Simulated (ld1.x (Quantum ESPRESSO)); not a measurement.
**Logarithmic derivatives: W (Z = 74), PAW**

* Element: W (Z = 74)
* Generator: ld1.x (Quantum ESPRESSO) 7.5
* Type: PAW
* Functional: PBE
* Relativity: scalar-relativistic
* Frozen core: [Kr] 4d10 4f14
* Valence charge: 14
* Reference configuration: 5s2 5p6 5d4 6s1.5 6p0 (charge +0.5)
* Partial waves: 5s (bound): rcut 1.45, rcutus 2.00 bohr; 6s (bound): rcut 1.45, rcutus 2.00 bohr; 5p (bound): rcut 1.65, rcutus 1.90 bohr; 6p (bound, empty): rcut 1.65, rcutus 1.90 bohr; 5d (bound): rcut 1.55, rcutus 1.85 bohr; 5d channel at 0.45 Ry: rcut 1.55, rcutus 1.85 bohr
* Local potential: all-electron potential smoothed inside 1.85 bohr (lloc = -1)
* Core correction: Bessel-smoothed model core, default radius (core density twice the valence density)
* Augmentation charge: BESSEL, radius 1.20 bohr

The phase is arctan(r·u′/u) with u = r·R(r), unwrapped; energies in Ry, scanned from -8 to 5 Ry. A pole is an energy at which the radial function vanishes at the test radius. The pseudo phase is shifted by a multiple of π to meet the all-electron one at the reference energy, and phase errors are pseudo minus all-electron; the curves can meet again beyond the range given. Levels narrower than the energy grid can be missing from the lists of poles.

| channel | radius (bohr) | reference energy (Ry) | poles, all-electron | poles, pseudo | unbroken range about the reference energy with phases within 0.05 rad | phase error 1 Ry above the reference energy (rad) |
| --- | --- | --- | --- | --- | --- | --- |
| s | 2.20 | -0.65 | -5.95, 4.75 | -5.95, 4.89 | the whole range | +0.002 |
| p | 2.20 | -0.29 | -3.08 | -3.60, -3.09 | -3.5 to 1.6 | -0.004 |
| d | 2.20 | -0.59 | 0.76 | 0.76 | below 4.7 | +0.000 |

The ghost test of this file was not conclusive. Its overlap operator is not positive definite in a basis up to 400 Ry (lowest eigenvalue p -0.51), so the file is unfit for use: the generalised eigenproblem breaks down once the basis is large enough, and its test numbers describe a broken file.

Phases in the s channel:

```tsv
E (Ry)	all-electron	pseudo
-8.00	1.371	1.371
-7.52	1.354	1.355
-7.04	1.326	1.326
-6.56	1.243	1.244
-6.08	-1.345	-1.345
-5.60	-1.701	-1.701
-5.12	-1.751	-1.751
-4.64	-1.780	-1.780
-4.16	-1.805	-1.805
-3.68	-1.831	-1.831
-3.20	-1.861	-1.861
-2.72	-1.899	-1.899
-2.24	-1.948	-1.948
-1.76	-2.019	-2.019
-1.28	-2.128	-2.127
-0.80	-2.314	-2.314
-0.32	-2.668	-2.668
0.16	-3.284	-3.282
0.64	-3.877	-3.874
1.12	-4.209	-4.206
1.60	-4.385	-4.381
2.08	-4.489	-4.485
2.56	-4.557	-4.554
3.04	-4.606	-4.603
3.52	-4.644	-4.639
4.00	-4.674	-4.669
4.48	-4.700	-4.694
4.96	-4.722	-4.715
```

The run behind this took 1.9 s (wall time) on one thread (processor not recorded).
